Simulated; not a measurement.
Values are calculated unless marked as measured or tabulated.
All-electron atom: Cf III in [Rn] 5f9.5 7p0.5 (fractional occupations, a model configuration). Level of theory: non-relativistic Kohn-Sham, PBE, spin-polarised, spherical densities, point nucleus; open shells are filled with parallel spins first (spin-orbit coupling, left out, can overturn this in heavy ions); relativity is left out, which matters for an element this heavy (a radial shooting solver on a logarithmic mesh with Libxc functionals).

X-ray form factor f0, the Fourier transform of the density (f0(0) = 96):

sin(theta)/lambda (1/angstrom)  f0 (electrons)
0.05                                    94.857
0.1                                     91.860
0.15                                    87.752
0.2                                     83.072
0.25                                    78.232
0.3                                     73.554
0.4                                     65.279
0.5                                     58.472
0.6                                     52.772
0.8                                     43.786
1                                       37.257
1.25                                    31.136
1.5                                     26.079
2                                       18.409

The run behind this took 0.38 s of wall time on one thread (processor not recorded).
